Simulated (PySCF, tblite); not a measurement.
Isomers of C7H12FNSi. Calculated harmonic vibrations of the isolated species, GFN2-xTB (tblite), most abundant isotopes, no scaling. Against measured fundamentals such values can be off by several per cent, at times by over 20. Modes of hydrogen on silicon can be 10 to 20 % off. One conformer each.

Electronic energies: PBE0/pcSseg-1 single points on the GFN2-xTB geometries (PySCF, gas phase).

```csv
SMILES,"electronic energy, lowest = 0 (kJ/mol)"
CC[C@@H]1C[C@H](C#N)[C@@H](F)[SiH2]1,111.7
CC[C@@H]1C[C@@H](C#N)[C@H]1[SiH2]F,0.0
CC[C@@H]1CC[C@](F)(C#N)[SiH2]1,113.4
```

Q: How do GFN2-xTB zero-point energies change the relative energies?

A: 
```
                              SMILES  ZPE (kJ/mol)  of it from modes above 1550 cm⁻¹  electronic (kJ/mol)  with ZPE, lowest = 0 (kJ/mol)  lowest mode (cm⁻¹)  rings
  CC[C@@H]1C[C@@H](C#N)[C@H]1[SiH2]F         454.7                             221.5                  0.0                            0.0                  27      1
CC[C@@H]1C[C@H](C#N)[C@@H](F)[SiH2]1         454.6                             220.1                111.7                          111.6                  42      1
      CC[C@@H]1CC[C@](F)(C#N)[SiH2]1         454.5                             220.5                113.4                          113.2                  36      1
```

The zero-point energies span 0.2 kJ/mol, from `CC[C@@H]1CC[C@](F)(C#N)[SiH2]1` to `CC[C@@H]1C[C@@H](C#N)[C@H]1[SiH2]F`. The order is unchanged.

Q: And how do the electronic energies of GFN2-xTB itself compare?

A: `CC[C@@H]1C[C@@H](C#N)[C@H]1[SiH2]F` 0.0; `CC[C@@H]1C[C@H](C#N)[C@@H](F)[SiH2]1` 158.8; `CC[C@@H]1CC[C@](F)(C#N)[SiH2]1` 157.8 kJ/mol, lowest = 0. Against the energies above, taken from the same isomer `CC[C@@H]1C[C@@H](C#N)[C@H]1[SiH2]F`, the largest difference is 47.1 kJ/mol.

Q: What do entropy and thermal enthalpy add at 298.15 K and 1 bar (rigid rotor, harmonic oscillator, one conformer each)?

A: 
```json
{"SMILES": "CC[C@@H]1C[C@@H](C#N)[C@H]1[SiH2]F", "point group": "C1", "symmetry number": "1", "S (J/(mol K))": "462.9", "H − H(0) (kJ/mol)": "33.93", "ZPE + H − H(0) − TS (kJ/mol)": "350.6"}
{"SMILES": "CC[C@@H]1C[C@H](C#N)[C@@H](F)[SiH2]1", "point group": "C1", "symmetry number": "1", "S (J/(mol K))": "441.8", "H − H(0) (kJ/mol)": "32.74", "ZPE + H − H(0) − TS (kJ/mol)": "355.6"}
{"SMILES": "CC[C@@H]1CC[C@](F)(C#N)[SiH2]1", "point group": "C1", "symmetry number": "1", "S (J/(mol K))": "439.9", "H − H(0) (kJ/mol)": "32.85", "ZPE + H − H(0) − TS (kJ/mol)": "356.2"}
```

Wall-clock times with 22 atoms in the input: PBE0/pcSseg-1 NMR shielding in PySCF (3 runs), 56 s to 2.6 min each. They ran on one thread of Arm Neoverse V2 or Intel Xeon at 2.5 GHz. The hosts were shared with other jobs.
